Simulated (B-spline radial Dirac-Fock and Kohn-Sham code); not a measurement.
Scattering functions of Ho⁵⁸⁺

System: Ho⁵⁸⁺, configuration [He] 2s2 2p5.

Input of the calculation (task.json; shells as n, l, electrons):

```json
{"items": [{
  "Z": 67,
  "q": 58,
  "cfg": [[1, 0, 2], [2, 0, 2], [2, 1, 5]],
  "A": 165,
  "rrms": 5.2022,
  "do": ["scatter"],
  "s": [0.0, 0.09, 0.11, 0.13, 0.16, 0.2, 0.24, 0.3, 0.36, 0.44, 0.54, 0.66, 0.8, 0.98, 1.19, 1.45, 1.77, 2.16, 2.64, 3.22, 3.92, 4.78, 5.83],
  "pz": [0, 0.1, 0.15, 0.21, 0.31, 0.45, 0.66, 0.96, 1.4, 2.0, 3.0, 4.3, 6.3, 9.2, 13.0, 20.0, 29.0, 42.0, 61.0, 89.0, 130.0],
  "hv_scatter": [1000, 2000, 5000, 17479.3, 20000, 30000, 50000, 1000000]
}]}
```

Launch: `python xray_run.py task.json out`

Model: configuration-average Dirac-Fock orbitals. Program: an atomic code on a B-spline grid. f₀ is the Fourier transform of the spherical electron density, S the Waller-Hartree incoherent function, and s = sin θ/λ.

```csv
s (Å⁻¹),f₀,S
0,9.000,0.000
0.09,8.997,0.004
0.11,8.995,0.006
0.13,8.993,0.008
0.16,8.990,0.012
0.2,8.984,0.019
0.24,8.977,0.027
0.3,8.965,0.043
0.36,8.949,0.061
0.44,8.924,0.091
0.54,8.887,0.137
0.66,8.831,0.204
0.8,8.754,0.297
0.98,8.634,0.440
1.19,8.467,0.637
1.45,8.225,0.921
1.77,7.879,1.320
2.16,7.401,1.859
2.64,6.758,2.561
3.22,5.950,3.407
3.92,5.004,4.345
4.78,3.979,5.301
5.83,3.004,6.157
```

f₀ starts at the number of electrons, 9, and has fallen to half at s ≈ 4.34 Å⁻¹. The sum of ⟨r²⟩ over the electrons is 0.05327 bohr².
